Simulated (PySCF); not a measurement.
Compound: C3H7F3GeO.
InChI=1S/C3H7F3GeO/c1-8-2-7-3(4,5)6/h2,7H2,1H3

Torsions of this conformer, `[CH3:1][O:2][CH2:3][GeH2:4][C:5]([F:6])([F:7])[F:8]`: C1–O2–C3–Ge4 -176°, O2–C3–Ge4–C5 62°, C3–Ge4–C5–F6 -70°.

The closed-shell ground state was solved at several levels (PySCF, density fitting, gas phase). Isolated species at its PBE0-D3(BJ)/def2-SVP geometry (one conformer only). The calculation is non-relativistic and has no spin–orbit coupling, an omission that weighs most on germanium.

```
              level  basis functions  total energy (Eh)  HOMO (eV)  LUMO (eV)  gap (eV)  dipole (D)
CAM-B3LYP/def2-SVPD              246         -2569.6274      -9.40       0.90     10.30        3.43
      PBE0/pcSseg-1              195         -2569.2348      -7.81       0.80      8.61        3.22
        HF/pcSseg-1              195         -2565.8837     -11.91       3.80     15.71        3.81
```

(1) Estimate the row for B3LYP/pcJ-1 (pcSseg-1 on Ge), a basis of 300 functions; the other rows only guide the guess.

(2) Over all these levels, which gives the widest orbital gap and which the narrowest?

(3) How far do the dipole and the HOMO energy spread over the levels?

## Answers

(1) Total energy -2570.1050 Eh, HOMO -7.57 eV, LUMO 0.56 eV, gap 8.13 eV, dipole 3.19 D.

(2) HF/pcSseg-1 (Hartree–Fock, all exact exchange) has the widest, 15.71 eV, and B3LYP/pcJ-1 (pcSseg-1 on Ge) (global hybrid, 20 % exact exchange) the narrowest, 8.13 eV. Functional and basis both differ between the two, so the spread mixes both effects. The HOMO need not be the same orbital at Hartree–Fock and at DFT levels.

(3) The dipole runs from 3.19 to 3.81 D (mean 3.41 D) and the HOMO from -11.91 to -7.57 eV.

Time and hardware: 4 timed runs behind this (inputs of 15 atoms) took 16 s to 4 min of wall time each, on one thread of Arm Neoverse V2. Among them: HF/pcSseg-1 NMR shielding, 16 s; PBE0/pcSseg-1 NMR shielding, 36 s; TDDFT CAM-B3LYP/def2-SVPD, 4 min. This isn't a like-for-like benchmark. The hosts were shared with other jobs.
